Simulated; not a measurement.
Q: Coulomb parameter of the 4d shell of the silver ion Ag2+ in the model configuration [Kr] 4d8 5s1, as a second difference U = [E(n + 0.25) + E(n - 0.25) - 2 E(n)] / (0.25)^2 with all orbitals relaxed. "Bare": the charge of the atom changes with n. "Screened": the 5s shell takes up the change at fixed total charge, which measures U(4d,4d) + U(5s,5s) - 2 U(4d,5s). Method: scalar-relativistic Kohn-Sham, PBE, spin-unpolarised, spherical densities, finite nucleus; Fermi nuclear charge, rms radius 4.5454 fm; computed with a radial shooting solver on a logarithmic mesh with Libxc functionals. Estimate both.

A: U(bare) = 14.530 eV, U(screened by 5s) = 2.435 eV, against the Slater integral F0(4d,4d) = 19.462 eV with frozen orbitals.

Cost: 5 timed runs behind this took 0.15 to 0.18 s of wall time each (median 0.16 s), on one thread (processor not recorded).
